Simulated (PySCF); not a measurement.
From one molecule to another.

First species: C7H10O4.
Numbering: `[CH3:1][CH:2]([CH3:3])[C@H:4]1[CH2:5][O:6][C:7](=[O:8])[C:9](=[O:10])[O:11]1` (hydrogens: H12, H13, H14 on C1; H15 on C2; H16, H17, H18 on C3; H19 on C4; H20, H21 on C5)

Structure used (GFN2-xTB), in Å, numbered top down from 1:
```xyz
21
C7H10O4 angstrom
C      1.763   -0.643   -0.828
C      1.198   -0.201    0.519
C      1.858    1.086    1.005
C     -0.332   -0.053    0.479
C     -0.874    0.865   -0.610
O     -2.284    0.975   -0.472
C     -2.966   -0.150   -0.208
O     -4.146   -0.137   -0.021
C     -2.145   -1.458   -0.155
O     -2.619   -2.514   -0.459
O     -0.877   -1.359    0.262
H      1.708    0.159   -1.561
H      1.220   -1.507   -1.200
H      2.807   -0.922   -0.712
H      1.395   -0.996    1.246
H      1.719    1.892    0.289
H      2.926    0.925    1.128
H      1.448    1.397    1.963
H     -0.686    0.314    1.454
H     -0.632    0.464   -1.602
H     -0.489    1.881   -0.517
```

Second species: CH4FNSi.
Bonds: C1–N2 (double), N2–Si3, Si3–F4. Hydrogens: H5, H6 on C1; H7, H8 on Si3.

Levels: PBE0/pcSseg-1 for dipole moment, HOMO energy, LUMO energy and HOMO–LUMO gap; GFN2-xTB for rotational constant A and rotational constant C. Geometries: GFN2-xTB. All species are isolated and taken at one optimised geometry, non-relativistic unless stated; the electronic structure was computed with PySCF and density fitting.

Dipoles, sizes and rotational constants follow the conformer. The torsions of the flexible species, by atom-mapped SMILES:
- `[CH3:1][CH:2]([CH3:3])[C@H:4]1[CH2:5][O:6][C:7](=[O:8])[C:9](=[O:10])[O:11]1`: C1–C2–C4–C5 -55°
- `[CH2:1]=[N:2][SiH2:3][F:4]`: C1–N2–Si3–F4 -134°

| property | column X | column Y |
| --- | --- | --- |
| dipole moment | 6.79 D | 3.10 D |
| HOMO energy | -8.15 eV | -7.30 eV |
| LUMO energy | -1.87 eV | -1.23 eV |
| HOMO–LUMO gap | 6.28 eV | 6.07 eV |
| rotational constant A | 2.200 GHz | 17.916 GHz |
| rotational constant C | 0.625 GHz | 3.160 GHz |

(1) Which column belongs to which species?

(2) How does each property change from the first species to the second?

Answers

(1) Column X is the first species and column Y the second. The first has 21 atoms and 84 electrons, the second 8 and 40.

(2) dipole moment -3.69 D; HOMO energy +0.85 eV; LUMO energy +0.64 eV; HOMO–LUMO gap -0.21 eV; rotational constant A +15.716 GHz; rotational constant C +2.535 GHz.

On the first: In atomic units the dipole is 2.67 e·bohr (1 au = 2.5417 D). A dipole of 6.79 D is allowed in C1, and pure rotational transitions are dipole-allowed.

On the second: The dipole matches unit charges of opposite sign 0.64 Å apart (1 e·Å = 4.8032 D). A dipole of 3.10 D is allowed in C1, and pure rotational transitions are dipole-allowed.

Of two timed runs behind this (PBE0/pcSseg-1 NMR shielding; inputs of 8 to 21 atoms), the shorter took 5.6 s of wall time and the longer 57 s, on one thread of Arm Neoverse V1 (where recorded). Some hosts were shared with other jobs.
